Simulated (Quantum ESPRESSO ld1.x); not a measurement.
The numbers below are computed, except where a source is named.
The protactinium ion Pa53+, 38 electrons, occupied as [Kr] 4d2 (the NIST ground configuration). Code: ld1.x of Quantum ESPRESSO 7.5. Model: scalar-relativistic Kohn-Sham, LDA (Slater exchange, VWN5 correlation), spin-polarised, spherical densities, point nucleus; open shells are filled with parallel spins first.

Unscreened Slater integrals over Kohn-Sham orbitals (eV). They are taken over the spin-up orbitals. Empty in this configuration: 5p, 5s.

\begin{tabular}{lr}
integral & value \\ \hline
F0(5p,5p) & 45.800 \\
F2(5p,5p) & 23.995 \\
F0(5p,5s) & 46.811 \\
G1(5p,5s) & 31.184 \\
F0(5p,4d) & 54.737 \\
F2(5p,4d) & 20.239 \\
G1(5p,4d) & 5.6377 \\
G3(5p,4d) & 5.8426 \\
F0(5p,4p) & 54.621 \\
F2(5p,4p) & 20.395 \\
G0(5p,4p) & 4.5131 \\
G2(5p,4p) & 5.8130 \\
F0(5s,5s) & 47.948 \\
F0(5s,4d) & 56.590 \\
G2(5s,4d) & 6.5794 \\
F0(5s,4p) & 56.461 \\
G1(5s,4p) & 5.9902 \\
F0(4d,4d) & 78.986 \\
F2(4d,4d) & 40.092 \\
F4(4d,4d) & 27.364 \\
F0(4d,4p) & 78.450 \\
F2(4d,4p) & 39.954 \\
G1(4d,4p) & 49.353 \\
G3(4d,4p) & 31.744 \\
F0(4p,4p) & 78.185 \\
F2(4p,4p) & 40.498 \\
\end{tabular}

Derived for the open shells (J is the average intra-shell exchange parameter used in DFT+U). 4d: Racah B = F2/49 - 5 F4/441 = 0.5079 eV, C = 35 F4/441 = 2.172 eV, C/B = 4.28, F4/F2 = 0.683, J = (F2 + F4)/14 = 4.818 eV.

Time and hardware: the run behind this needed 0.79 s on one thread (processor not recorded).
